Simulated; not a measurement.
Results of a calculation; reference values are marked as such.
Q: Ionisation of the radium ion Ra2+, [Rn], to Ra3+, [Hg] 6p5, under several functionals. Non-relativistic Kohn-Sham, spin-unpolarised, spherical densities, point nucleus; a radial shooting solver on a logarithmic mesh with Libxc functionals. Known Delta-SCF values: SOGGA 33.264 eV; LDA (Slater exchange, Perdew-Wang correlation) 33.494 eV. What does PBEsol give, and what is its highest occupied eigenvalue?

A: 33.344 eV by Delta-SCF; the 6p eigenvalue is -28.329 eV. NIST: 31 eV (theoretical).

Beside tabulated values, note that relativity, absent from the non-relativistic runs, is large for the heavy elements, and spin-unpolarised runs miss the spin-polarisation part of the exchange energy of open shells.

Run times: 16 timed runs behind this needed 0.09 to 0.13 s of wall time each (median 0.1 s), on one thread (processor not recorded).
